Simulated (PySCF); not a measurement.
The aim was a calculation of C2H6N (SMILES [CH2-]NC), charge -1, singlet, at a GFN2-xTB geometry (in this run its highest filled SCF level lies above zero, so its values depend strongly on the basis, on diffuse functions most of all) with B3LYP/def2-SV(P) run with PySCF.

The PySCF input:
```python
from pyscf import gto, scf, dft

mol = gto.M(
    atom='''
C     0.06838840   -0.34344719    1.28001260
N    -0.02031578    0.57728452    0.03028326
C    -0.01464409   -0.23244926   -1.15661628
H     0.07446949    0.42980237    2.12358233
H    -1.00128293   -0.74920637    1.34561699
H    -1.00128293   -0.74920637    1.34561699
H     0.85112316    1.11606852    0.04720825
H     0.82050456   -0.96673735   -1.22449252
H     0.01871469    0.39617056   -2.06419785
H    -0.94378425   -0.81171072   -1.18007793
''',
    basis='def2-sv(p)',
    charge=-1,
    verbose=4,
)

mf = dft.RKS(mol)
mf.xc = 'b3lyp'
mf.kernel()
```

It wrote (shortened):

```
Traceback (most recent call last):
  File "input.py", line 3, in <module>
  File "site-packages/pyscf/gto/mole.py", line 119, in M
  File "site-packages/pyscf/gto/mole.py", line 2604, in build
  File "site-packages/pyscf/gto/mole.py", line 2392, in nelec
RuntimeError: Electron number 27 and spin 0 are not consistent
Note mol.spin = 2S = Nalpha - Nbeta, not 2S+1
```

Why isn't this the intended calculation, and what should change?

The line of atom 5 was pasted twice. The program stops before any SCF cycle: `RuntimeError: Electron number 27 and spin 0 are not consistent`. Mend: delete the second copy.
```diff
-H    -1.00128293   -0.74920637    1.34561699
```
The mended run converges to -134.34325 Eh.
